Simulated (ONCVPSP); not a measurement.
# Pseudopotential generation for actinium: ONCV, Wu-Cohen, fully relativistic.

* Element: actinium
* Generator: ONCVPSP 4.0.1
* Type: optimised norm-conserving Vanderbilt (ONCV)
* Functional: Wu-Cohen
* Relativity: fully relativistic
* Frozen core: [Xe] 4f14 5d10
* Valence charge: 11
* Reference configuration: 6s2 6p6 6d1 7s2
* Partial waves: 6s+7s: rc 2.65 bohr, ncon 5, nbas 8, qcut 2.8 1/bohr, 2 projectors; 6p: rc 3.35 bohr, ncon 4, nbas 7, qcut 5.1 1/bohr, 2 projectors, debl 1.3 Ha; 6d: rc 4.00 bohr, ncon 3, nbas 8, qcut 3.4 1/bohr, 2 projectors, debl 3.6 Ha; f scattering state at 0.04 Ha: rc 3.30 bohr, ncon 3, nbas 6, qcut 3.1 1/bohr, 1 projector
* Local potential: polynomial inside 1.90 bohr (lpopt 5, dvloc0 2 Ha)
* Core correction: none

Open shells are filled in proportion to 2j + 1.

All-electron outer shells of the reference configuration (Wu-Cohen, scalar-relativistic, ld1.x):

```
shell  level (eV)  outermost node (bohr)  outermost maximum (bohr)
   5d      -80.07                   0.45                      0.86
   6s      -40.62                   0.83                      1.45
   6p      -20.12                   0.95                      1.75
   7s       -3.98                   1.90                      3.76
   6d       -2.27                   1.17                      2.65
```

Calculated quality:

| Quantity | Value |
| --- | --- |
| Cutoffs needed | 20 Ha and 24 Ha (the cutoffs (Ha) at which the residual kinetic energy of the hardest occupied pseudo-wave falls to 1 and 0.1 mHa per electron) |
| Ghost test | no bound ghost flagged; no localised positive-energy state flagged |
| Configuration tests | 1 of 4 tests not solved or not reliable |

Generation and tests took about 7 s on one core of a shared server CPU.
